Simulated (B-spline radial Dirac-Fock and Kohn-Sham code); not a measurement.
**Two-hole binding energies of Cm⁵⁷⁺**

System: curium as Cm⁵⁷⁺ in the configuration [Kr] 4d3.

The run's input, task.json:

```json
{"items": [{
  "Z": 96,
  "q": 57,
  "cfg": [[1, 0, 2], [2, 0, 2], [2, 1, 6], [3, 0, 2], [3, 1, 6], [3, 2, 10], [4, 0, 2], [4, 1, 6], [4, 2, 3]],
  "A": 247,
  "rrms": 5.8153,
  "do": ["binding", "quiet", "double"]
}]}
```

Run with: `python xray_run.py task.json out`

Level of theory: relaxed Dirac-Fock hole states (ΔSCF) with Breit and QED corrections and a finite nucleus; a B-spline atomic structure program. U is the two-hole binding energy less the two single-hole energies, the effective repulsion of the holes after relaxation. Each two-hole energy is an average over J within one jj subconfiguration.

| holes | E(a) (eV) | E(b) (eV) | E(ab) (eV) | U (eV) |
| --- | --- | --- | --- | --- |
| 1s⁻² | 131467.0 | 131467.0 | 265211.1 | 2277.2 |
| 1s⁻¹ 3p1/2⁻¹ | 131467.0 | 9062.4 | 140809.1 | 279.7 |
| 1s⁻¹ 3p3/2⁻¹ | 131467.0 | 7925.8 | 139619.5 | 226.7 |
| 1s⁻¹ 3d5/2⁻¹ | 131467.0 | 7114.9 | 138794.1 | 212.3 |
| 2s⁻¹ 2p1/2⁻¹ | 27755.8 | 26881.6 | 55048.8 | 411.4 |
| 2p1/2⁻¹ 2p3/2⁻¹ | 26881.6 | 22192.8 | 49508.2 | 433.7 |
| 2s⁻¹ 3p1/2⁻¹ | 27755.8 | 9062.4 | 37038.7 | 220.4 |
| 2s⁻¹ 3d3/2⁻¹ | 27755.8 | 7338.7 | 35311.8 | 217.3 |
| 2s⁻¹ 3d5/2⁻¹ | 27755.8 | 7114.9 | 35078.8 | 208.0 |
| 2p3/2⁻¹ 3p1/2⁻¹ | 22192.8 | 9062.4 | 31475.2 | 219.9 |
| 2p3/2⁻¹ 3d3/2⁻¹ | 22192.8 | 7338.7 | ? | ? |
| 3p1/2⁻¹ 3p3/2⁻¹ | 9062.4 | 7925.8 | 17144.3 | 156.1 |
| 3d3/2⁻² | 7338.7 | 7338.7 | 14851.4 | 174.1 |
| 3d3/2⁻¹ 3d5/2⁻¹ | 7338.7 | 7114.9 | 14625.9 | 172.3 |

**Question.** Give the missing two-hole energy and U.

**Answer.** E(ab) = 29750.2 eV and U = 218.8 eV.

Values without a named source are computed, but for edge energies of neutral atoms, which are taken from tables.
